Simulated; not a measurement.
Trial structure: [Al(Et)2]+, ligands placed rigidly round Al1: bent 90.

```xyz
15

Al    -0.0077     0.0007    -1.5796
C      1.3938     0.0007    -0.1781
C      1.9451    -1.4236     0.0926
H      0.9867     0.4195     0.7592
H      2.2233     0.6642    -0.4819
H      2.3958    -1.8569    -0.8000
H      1.1614    -2.0968     0.4396
H      2.7104    -1.3725     0.8651
C     -1.4089     0.0007    -0.1784
C     -1.9337     1.4255     0.1381
H     -1.0009    -0.4525     0.7430
H     -2.2521    -0.6397    -0.4942
H     -2.3812     1.8927    -0.7388
H     -1.1361     2.0737     0.5007
H     -2.6958     1.3643     0.9127
```
Charge +1, spin multiplicity 1.

Level of theory: PBE/def2-TZVP, restricted.

After 17 energy evaluations the energy has fallen by 2.02 eV and the intended bonds are there, in a shape that is linear. The end point (C2): very flat minimum (lowest mode 8i cm⁻¹; its symmetry is not resolved).

Final distances Al1–C2 1.943 Å, Al1–C9 1.943 Å; angles at Al1 180°.

Bonds are judged by distance (1.2 times the sum of covalent radii, 1.32 for bridging hydrogen, 1.5 where pieces are held stiffly; atoms across a flat four-ring of two O, N, S or halogen bridges, and doubly bridged s-block atoms, are not joined).
